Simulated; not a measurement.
The numbers below are computed, except where a source is named.
All-electron atom: Ra0.1+ in [Xe] 4f14 5d10 6s(up 1, down 0.9) 6p6 7s2 (fractional occupations, a model configuration). Level of theory: scalar-relativistic Kohn-Sham, LDA (Slater exchange, Perdew-Wang correlation), spin-polarised, spherical densities, finite nucleus; Fermi nuclear charge, rms radius 5.7211 fm (a radial shooting solver on a logarithmic mesh with Libxc functionals).

Normalised radial functions P(r) = r R(r), r in bohr:

r	6s up	6p up	7s down
0.001276	0.0629	0.0024	0.0207
0.002062	0.0833	0.0052	0.0274
0.003359	0.1041	0.0112	0.0342
0.005428	0.1154	0.0235	0.0379
0.008842	0.0994	0.0474	0.0327
0.01429	0.0334	0.0859	0.0110
0.02328	-0.0865	0.1307	-0.0284
0.03792	-0.1745	0.1321	-0.0573
0.06129	-0.0571	0.0118	-0.0187
0.09984	0.2184	-0.1785	0.0718
0.1613	0.0798	-0.0820	0.0257
0.2628	-0.3441	0.2655	-0.1127
0.4248	0.1599	-0.0167	0.0557
0.692	0.4111	-0.4166	0.1241
1.118	-0.6244	0.2604	-0.2165
1.822	-0.8352	0.8140	-0.0929
2.944	-0.2496	0.4557	0.4186
4.796	-0.0173	0.0811	0.4959
7.751	-0.0002	0.0036	0.1892
12.63	0.0000	0.0000	0.0187

6s up: eigenvalue -36.148 eV, 5 radial nodes at r = 0.0167, 0.0678, 0.174, 0.387, 0.857 bohr, <r> = 1.67 bohr, 90 % of the charge inside 2.38 bohr. 6p up: eigenvalue -17.620 eV, 4 radial nodes at r = 0.0631, 0.180, 0.419, 0.978 bohr, <r> = 2.09 bohr, 90 % of the charge inside 3.03 bohr. 7s down: eigenvalue -3.944 eV, 6 radial nodes at r = 0.0167, 0.0678, 0.174, 0.385, 0.835, 1.99 bohr, <r> = 4.59 bohr, 90 % of the charge inside 6.69 bohr.

Run time: the calculation behind this took 0.39 s of wall time on one thread (processor not recorded).
